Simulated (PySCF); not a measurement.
C₂H₈InP, SMILES [CH3][In]([CH3])[PH2].

Geometry optimised at B3LYP-D3(BJ)/def2-SVP. The structure was generated by enumeration; whether it is a known compound was not checked. The def2 effective core potentials stand for the cores of In; spin–orbit coupling is left out. Other conformers were not sampled.

All values below come from PySCF 2.14.0 with B3LYP-D3(BJ)/def2-SVP.

Frequencies are harmonic and unscaled.

A small imaginary wavenumber (i) marks a very flat motion, where grid noise or a shallow saddle decides the sign.

Computed harmonic wavenumbers and intensities:
| mode | ν (cm⁻¹) | IR (km/mol) | Raman (Å⁴/amu) | depolarisation | moving atoms (share of kinetic energy) |
|---|---|---|---|---|---|
| 1 | 21i | 0.0 | 0.2 | 0.73 | H 98 % |
| 2 | 21 | 0.1 | 0.1 | 0.75 | H 98 % |
| 3 | 83 | 5.3 | 4.3 | 0.75 | P 33 %, C 32 %, H 20 %, In 15 % |
| 4 | 105 | 2.5 | 0.2 | 0.24 | C 39 %, In 28 %, H 25 %, P 8 % |
| 5 | 110 | 6.5 | 5.4 | 0.70 | C 55 %, H 33 %, In 11 % |
| 6 | 112 | 1.5 | 0.7 | 0.74 | H 93 % |
| 7 | 281 | 14.0 | 31.2 | 0.15 | P 75 %, In 18 % |
| 8 | 462 | 22.2 | 51.2 | 0.12 | C 74 %, H 19 % |
| 9 | 489 | 37.0 | 13.5 | 0.75 | C 66 %, H 18 %, In 16 % |
| 10 | 517 | 2.6 | 3.4 | 0.40 | H 92 % |
| 11 | 586 | 0.5 | 4.0 | 0.70 | H 96 % |
| 12 | 625 | 0.2 | 0.5 | 0.68 | H 88 %, C 12 % |
| 13 | 689 | 19.6 | 3.9 | 0.71 | H 86 %, C 13 % |
| 14 | 694 | 38.3 | 1.9 | 0.26 | H 82 %, C 16 % |
| 15 | 734 | 109.2 | 2.6 | 0.74 | H 81 %, C 18 % |
| 16 | 1095 | 27.1 | 31.0 | 0.75 | H 97 % |
| 17 | 1172 | 0.1 | 6.5 | 0.75 | H 82 %, C 18 % |
| 18 | 1179 | 1.1 | 18.0 | 0.08 | H 83 %, C 17 % |
| 19 | 1429 | 0.2 | 10.0 | 0.75 | H 95 % |
| 20 | 1431 | 0.5 | 9.4 | 0.74 | H 95 % |
| 21 | 1433 | 1.1 | 11.9 | 0.75 | H 95 % |
| 22 | 1435 | 2.9 | 5.9 | 0.73 | H 95 % |
| 23 | 2362 | 50.2 | 173.5 | 0.14 | H 97 % |
| 24 | 2377 | 64.3 | 132.9 | 0.75 | H 97 % |
| 25 | 3032 | 16.5 | 38.6 | 0.06 | H 98 % |
| 26 | 3033 | 8.8 | 276.2 | 0.00 | H 98 % |
| 27 | 3126 | 7.0 | 124.8 | 0.74 | H 91 %, C 9 % |
| 28 | 3129 | 7.6 | 93.3 | 0.75 | H 91 %, C 9 % |
| 29 | 3144 | 6.8 | 132.9 | 0.72 | H 90 %, C 10 % |
| 30 | 3149 | 5.7 | 106.6 | 0.75 | H 90 %, C 10 % |
